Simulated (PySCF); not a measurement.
PySCF was given this input:
```python
from pyscf import gto, scf, dft

mol = gto.M(
    atom='''
C    -0.290852   -1.689251    0.014047
C     0.497676   -0.580774   -0.001681
C    -0.037508    0.700888   -0.004105
H     0.371583   -2.617763    0.012811
H     1.619467   -0.533334   -0.014205
N    -0.429564    1.795131   -0.006882
''',
    basis='6-31g',
    charge=-1,
    spin=0,
    verbose=4,
)

mf = dft.RKS(mol)
mf.xc = 'camb3lyp'
mf.kernel()
```

What is the computed Mulliken (on the basis functions themselves) charges in atom order (PySCF with CAMB3LYP/6-31G)?

C1 -0.30, C2 -0.33, C3 0.02, H4 -0.05, H5 0.03, N6 -0.36

Give the total energy at the level CAMB3LYP/6-31G.

-170.0287 Eh

Estimate the nuclear repulsion energy that CAMB3LYP/6-31G returns for this input.

83.1670 Eh
